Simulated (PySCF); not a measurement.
C7H15N2, charge +1, triplet, geometry from GFN2-xTB of the parent state (a state made from the parent by changing its charge; the spin is typed, not shown lowest); CAMB3LYP/STO-3G (PySCF).

Here is a job for PySCF.
```python
from pyscf import gto, scf, dft

mol = gto.M(
    atom='''
C     3.34900385    0.31032774   -0.65538033
C     2.06030662    1.07116658   -0.67526564
N     0.87108629    0.67628533   -0.30590455
C     0.50267291   -0.34318910    0.42116950
C     1.35154142   -1.14371165    1.37350255
N    -0.81569897   -0.73239201    0.35379018
C    -1.80278142    0.03730434   -0.37167900
C    -2.30713256    1.22146102    0.45737020
C    -2.94926986   -0.88426942   -0.77700676
H     3.93505064    0.55762107   -1.54009566
H     3.17177503   -0.76281394   -0.64031652
H     3.95348824    0.57365750    0.21808120
H     2.08546861    2.06334202   -1.10551251
H     0.78595530   -1.38211992    2.27457911
H     1.66923881   -2.08413685    0.91966500
H     2.23401805   -0.57772322    1.65676201
H    -1.17039874   -1.23072138    1.15780263
H    -1.29504850    0.42063107   -1.26144456
H    -3.01957096    1.80856277   -0.11545716
H    -2.79464287    0.87154719    1.36604533
H    -1.46763277    1.85600773    0.72822377
H    -3.46127080   -1.26448192    0.10540756
H    -2.57170339   -1.72757802   -1.34947080
H    -3.66848333   -0.34358449   -1.38573217
''',
    basis='sto-3g',
    charge=1,
    spin=2,
    verbose=4,
)

mf = dft.ROKS(mol)
mf.xc = 'camb3lyp'
mf.kernel()
mf.analyze()
```

What the program printed (banner, timings and long lists left out):

```
PySCF version 2.14.0

[INPUT] verbose = 4
[INPUT] num. atoms = 24
[INPUT] num. electrons = 70
[INPUT] charge = 1
[INPUT] spin (= nelec alpha-beta = 2S) = 2
[INPUT] symmetry False subgroup None
[INPUT] Mole.unit = angstrom
[INPUT] Symbol           X                Y                Z      unit          X                Y                Z       unit  Magmom
[...]
nuclear repulsion = 467.074484516989
number of shells = 42
number of NR pGTOs = 180
number of NR cGTOs = 60
basis = sto-3g
ecp = {}

******** <class 'pyscf.dft.roks.ROKS'> ********
method = ROKS
initial guess = minao
damping factor = 0
level_shift factor = 0
DIIS = <class 'pyscf.scf.diis.CDIIS'>
diis_start_cycle = 1
diis_space = 8
diis_damp = 0
SCF conv_tol = 1e-09
SCF conv_tol_grad = None
SCF max_cycles = 50
direct_scf = True
direct_scf_tol = 1e-13
num. doubly occ = 34  num. singly occ = 2
XC library pyscf.dft.libxc version 7.1.2
    S. Lehtola, C. Steigemann, M. J. T. Oliveira, and M. A. L. Marques,  SoftwareX 7, 1–5 (2018)
XC functionals = camb3lyp
    T. Yanai, D. P. Tew, and N. C. Handy,  Chem. Phys. Lett. 393, 51 (2004)
radial grids:
    Treutler-Ahlrichs [JCP 102, 346 (1995); DOI:10.1063/1.469408] (M4) radial grids

becke partition: Becke, JCP 88, 2547 (1988); DOI:10.1063/1.454033
pruning grids: <function nwchem_prune>
grids dens level: 3
symmetrized grids: False
atomic radii adjust function: <function treutler_atomic_radii_adjust>
small_rho_cutoff = 0
Set gradient conv threshold to 3.16228e-05
tot grids = 273752
init E= -381.678489147635
[...]
cycle= 1 E= -379.945811730978  delta_E= 1.73  |g|= 0.301  |ddm|= 4.32
[...]
cycle= 2 E= -379.948924105269  delta_E= -0.00311  |g|= 0.343  |ddm|= 0.711
[...]
cycle= 3 E= -379.98452954258  delta_E= -0.0356  |g|= 0.119  |ddm|= 0.507
[...]
cycle= 4 E= -379.989992339524  delta_E= -0.00546  |g|= 0.0566  |ddm|= 0.23
[...]
cycle= 5 E= -379.991226878598  delta_E= -0.00123  |g|= 0.0145  |ddm|= 0.0619
[...]
cycle= 6 E= -379.991314935263  delta_E= -8.81e-05  |g|= 0.00733  |ddm|= 0.0195
[...]
cycle= 7 E= -379.9913383825  delta_E= -2.34e-05  |g|= 0.00438  |ddm|= 0.0101
[...]
cycle= 8 E= -379.991352530953  delta_E= -1.41e-05  |g|= 0.00321  |ddm|= 0.0102
[...]
cycle= 9 E= -379.991362335323  delta_E= -9.8e-06  |g|= 0.00209  |ddm|= 0.0102
[...]
cycle= 10 E= -379.991369886527  delta_E= -7.55e-06  |g|= 0.00105  |ddm|= 0.0122
[...]
cycle= 11 E= -379.991373704777  delta_E= -3.82e-06  |g|= 0.000284  |ddm|= 0.0136
[...]
cycle= 12 E= -379.991374004861  delta_E= -3e-07  |g|= 0.000109  |ddm|= 0.00327
[...]
cycle= 13 E= -379.991374045422  delta_E= -4.06e-08  |g|= 4.83e-05  |ddm|= 0.00106
[...]
cycle= 14 E= -379.991374054742  delta_E= -9.32e-09  |g|= 1.24e-05  |ddm|= 0.000911
[...]
cycle= 15 E= -379.991374055251  delta_E= -5.09e-10  |g|= 5.5e-06  |ddm|= 0.000132
[...]
Extra cycle  E= -379.991374055281  delta_E= -2.92e-11  |g|= 7.09e-06  |ddm|= 1.93e-05
converged SCF energy = -379.991374055281
**** SCF Summaries ****
Total Energy =                        -379.991374055280687
Nuclear Repulsion Energy =             467.074484516989457
One-electron Energy =                -1425.806940187585951
Two-electron Energy =                  578.741081615315807
Two-electron Coulomb Energy =          635.464805693120297
DFT Exchange-Correlation Energy =      -56.723724077804491
HOMO-LUMO gap [eV] =                     5.497158256631295
**** MO energy ****
                Roothaan           | alpha              | beta
[...]
 ** Mulliken pop on meta-lowdin orthogonal AOs  **
 ** Mulliken pop  **
 ** Mulliken atomic charges  **
charge of    0C =     -0.13448
charge of    1C =      0.03397
charge of    2N =      0.05313
charge of    3C =      0.12346
charge of    4C =     -0.14806
charge of    5N =     -0.02741
charge of    6C =      0.05929
charge of    7C =     -0.14543
charge of    8C =     -0.14680
charge of    9H =      0.09666
charge of   10H =      0.07806
charge of   11H =      0.09204
charge of   12H =      0.10489
charge of   13H =      0.08545
charge of   14H =      0.09248
charge of   15H =      0.08785
charge of   16H =      0.19920
charge of   17H =      0.07684
charge of   18H =      0.08180
charge of   19H =      0.06538
charge of   20H =      0.05923
charge of   21H =      0.06351
charge of   22H =      0.06890
charge of   23H =      0.08002

WARN: System has nonzero charge 1; the dipole moment is origin-dependent.
Location of origin: [0. 0. 0.]

Dipole moment(X, Y, Z, Debye):  1.52923, -0.38772,  1.02222
```
